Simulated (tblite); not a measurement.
C₇H₉F₃P (charge +1).
SMILES with atom numbers: `[CH3:1][C:2]1=[CH:3][C:4]([C:5]([F:6])([F:7])[F:8])=[CH:9][P@@H+:10]1[CH3:11]` (hydrogens: H12, H13, H14 on C1; H15 on C3; H16 on C9; H17 on P10; H18, H19, H20 on C11)

Geometry (GFN2-xTB, Å), atoms numbered from 1 in this order:
```
atom  x, y, z in Å
C1    -2.4515   -0.8485   -0.0680
C2    -1.0138   -0.5163   -0.1934
C3     0.0563   -1.3128   -0.0022
C4     1.3497   -0.6807   -0.2336
C5     2.6185   -1.4779   -0.0280
F6     2.6005   -2.5984   -0.7507
F7     2.7480   -1.8266    1.2556
F8     3.7001   -0.7820   -0.3725
C9     1.3292    0.6121   -0.6109
P10   -0.3886    1.1193   -0.6867
C11   -0.8159    2.4979    0.3911
H12   -2.5754   -1.8620    0.3045
H13   -2.9478   -0.7748   -1.0366
H14   -2.9574   -0.1617    0.6107
H15   -0.0028   -2.3466    0.2981
H16    2.1865    1.2271   -0.8265
H17   -0.7420    1.4128   -1.9862
H18   -0.5193    2.2596    1.4139
H19   -0.2880    3.3933    0.0582
H20   -1.8915    2.6769    0.3517
```

Computed geometry: GFN2-xTB, gas phase.

Masses are those of the commonest isotopes; rigid-rotor values at the optimised geometry. 

Question: What are A, B and C (cm⁻¹)?

Answer: Ia = 293.03, Ib = 873.45, Ic = 1031.92 u·Å²; 505379 MHz·u·Å²/I gives 1725, 578.6 and 489.7 MHz, that is A = 0.05753, B = 0.01930, C = 0.01634 cm⁻¹.

Question: What kind of rotor is it?

Answer: An asymmetric top; Ray's κ = -0.856.

Question: What does the inertial defect say?

Answer: Not planar: Δ = Ic − Ia − Ib = -134.56 u·Å². For a rigid frame Δ = −2 Σ m c², so Σ m c² = 67.28 u·Å² lies off the ab plane: 8.83 from hydrogen and 58.45 from heavier atoms. The atom farthest from that plane is 1.78 Å away.

Question: Where do the levels up to J = 4 lie, in MHz?

Answer: Above 0(0,0):
J = 1: 1(0,1) 1068, 1(1,1) 2214, 1(1,0) 2303
J = 2: 2(0,2) 3200, 2(1,2) 4262, 2(1,1) 4529, 2(2,1) 7967, 2(2,0) 7972
J = 3: 3(0,3) 6385, 3(1,3) 7331, 3(1,2) 7864, 3(2,2) 11172, 3(2,1) 11197, 3(3,1) 17127, 3(3,0) 17128
J = 4: 4(0,4) 10610, 4(1,4) 11417, 4(1,3) 12305, 4(2,3) 15442, 4(2,2) 15515, 4(3,2) 21410, 4(3,1) 21411, 4(4,1) 29735, 4(4,0) 29735
The levels of one J sum to (2J + 1)J(J + 1)(A + B + C)/3.

Question: Estimate the classical rotational partition function at 50 K, 298.15 K and 500 K.

Answer: Point group C1, symmetry number σ = 1; q = (√π/σ)·√((kT/h)³/(ABC)), k/h = 20836.6 MHz/K: 85300 at 50 K, 1240000 at 298.15 K, 2700000 at 500 K.

Its GFN2-xTB frequencies are all real (lowest 18 cm⁻¹). Zero-point vibration and centrifugal distortion are left out.

On an Arm Neoverse V2 with one thread, shared host with 96 logical CPUs at a one-minute load of 12, this took 0.53 s wall. These figures are those of the optimisation.
